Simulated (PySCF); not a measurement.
The complex [Ti(NCH)6]2+ (charge +2) contains Ti(II), shell d2. The structure is a model geometry with rigid ligands and bond lengths from ionic radii and axial bond length changed to 1.05 of its base value, not a minimum; coordination octahedral, point group D4h, metal–donor distances 2.28–2.39 Å.

```
19

Ti    0.000    0.000    0.000
N     0.000    0.000    2.394
C     0.000    0.000    3.544
H     0.000    0.000    4.624
N     0.000    0.000   -2.394
C     0.000    0.000   -3.544
H     0.000    0.000   -4.624
N     2.280    0.000    0.000
C     3.430    0.000    0.000
H     4.510    0.000    0.000
N    -2.280    0.000    0.000
C    -3.430    0.000    0.000
H    -4.510    0.000    0.000
N     0.000    2.280    0.000
C     0.000    3.430    0.000
H     0.000    4.510    0.000
N     0.000   -2.280    0.000
C     0.000   -3.430    0.000
H     0.000   -4.510    0.000
```

Method (PySCF 2.14, density fitting): CASSCF(2,5) with orbitals averaged over all microstates of the shell, strongly contracted NEVPT2 on the averaged canonical orbitals; basis x2c-TZVPall on the metal, x2c-SVPall elsewhere; spin-free X2C; gas phase; spin-orbit coupling by state interaction with the mean-field operator over all roots.

Problem. What is the ground state?

Solution. 3Eg (from 3T1g) (S = 1, orbital degeneracy 2), with 1.9 electrons in the lower (t2g-type) set and 0.1 in the upper (eg-type) set, by NEVPT2; the next part of the same split term lies only 144 cm⁻¹ higher, which doesn't decide their order.

Problem. List the excited states of the same spin.

Solution. By NEVPT2: 3A2g (from 3T1g) at 144 cm⁻¹; 3B2g (from 3T2g) at 11018 cm⁻¹ (908 nm); 3Eg (from 3T2g) at 12863 cm⁻¹ (777 nm); 3Eg (from 3T1g) at 20375 cm⁻¹ (491 nm); 3A2g (from 3T1g) at 21973 cm⁻¹ (455 nm); 3B1g (from 3A2g) at 25936 cm⁻¹ (386 nm). All are electric-dipole forbidden at this geometry.

Problem. Which is the lowest state of another spin?

Solution. 1B2g (from 1T2g) at 9141 cm⁻¹ by NEVPT2; CASSCF alone puts it at 10751 cm⁻¹ above the same ground state.

Problem. What ligand-field parameters describe the result?

Solution. At CASSCF level (the NEVPT2 levels don't fit a ligand-field model well): orbital energies 0, 0, 1, 11165, 13635 cm⁻¹; 10Dq = 12400 cm⁻¹ (difference of the means of the two sets); B = 810 cm⁻¹; C = 3097 cm⁻¹; B over its free-ion value at the same level 0.912; rms of the fit 415 cm⁻¹; ζ = 117 cm⁻¹ (free ion 123).

Problem. What magnetic behaviour follows?

Solution. Degenerate or low-lying orbital states mix with the ground state, so no spin-only Hamiltonian applies. The lowest spin-orbit level is 1-fold; the next lies at 2.5 cm⁻¹. The two lowest states form a pseudo-doublet split by 2.485 cm⁻¹ with g_z = 1.50. μeff is 2.98 μB at 300 K and 1.17 μB at 10 K; the spin-only value is 2.83 μB.

The geometry is a model, and the complex may not exist in this form. The ground state is orbitally degenerate in this regular structure, which would distort (Jahn–Teller), so its moment is that of the undistorted model. 3A2g (from 3T1g) (144 cm⁻¹) lies within 300 cm⁻¹ of 3Eg (from 3T1g) at NEVPT2 level, inside the method's error: they are parts of one split term, whose order is undecided, and g values and low-temperature moments can hang on it. NEVPT2 lifts 3B2g (from 3T2g) from 8936 to 11018 cm⁻¹; on the d shell alone it tends to overshoot states that fill the eg-type orbitals.

The job took 20 s on one thread of Intel Xeon 6975P-C (shared host), with 246 basis functions and a peak of 0.68 GiB, launched as `OMP_NUM_THREADS=1 python lf_run.py task.json out`.
